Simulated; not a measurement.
Mt, configuration [Hg] 5f14 6p5.75 6d7.25 7s2 (fractional occupations, a model configuration).

Calculated with a radial shooting solver on a logarithmic mesh with Libxc functionals: scalar-relativistic Kohn-Sham, SCAN, spin-unpolarised, spherical densities, finite nucleus; meta-GGA in the generalised Kohn-Sham scheme; Fermi nuclear charge, rms radius 6.02 fm (estimated from 0.836 A^(1/3) + 0.57 fm).

Energy parts (hartree):
| part | energy |
|---|---|
| total | -43595.4573 |
| kinetic | 56392.1062 |
| electron-nucleus | -115012.1324 |
| Hartree | 15673.2988 |
| exchange-correlation | -648.7299 |

Orbitals (lengths in bohr, moments of r in powers of bohr; r(90%) holds 90 % of the orbital's charge):
orbital,occ.,eigenvalue (hartree),r(90%),<r>,<r^4>
1s,2,-6565.029,0.0196,0.01033,7.407e-08
2s,2,-1320.179,0.0685,0.04333,9.178e-06
2p,6,-1010.922,0.0708,0.04306,0.00001057
3s,2,-351.6302,0.166,0.1128,0.0003251
3p,6,-268.5761,0.182,0.1216,0.0004640
3d,10,-214.9863,0.173,0.1120,0.0003725
4s,2,-99.04750,0.344,0.2409,0.006107
4p,6,-72.09868,0.386,0.2680,0.009608
4d,10,-51.59790,0.407,0.2769,0.01174
4f,14,-32.17359,0.402,0.2640,0.01095
5s,2,-24.84318,0.674,0.4795,0.09139
5p,6,-16.00162,0.778,0.5504,0.1621
5d,10,-8.62869,0.899,0.6236,0.2851
6s,2,-4.10354,1.41,1.003,1.775
6p,5.75,-1.87323,1.81,1.263,4.729
5f,14,-1.87191,1.18,0.7739,0.8591
7s,2,-0.31286,3.92,2.676,103.0
6d,7.25,-0.23162,3.05,1.967,39.69

The highest occupied level is 6d at -6.303 eV. The density falls to 0.001 e/bohr^3 at r = 4.51 bohr. Summed over all electrons, <r^2> = 81.61 bohr^2, which gives a Langevin (diamagnetic) susceptibility term of -64.6 x 10^-6 cm^3/mol.

The run behind this took 0.18 s (wall time) on one thread (processor not recorded).
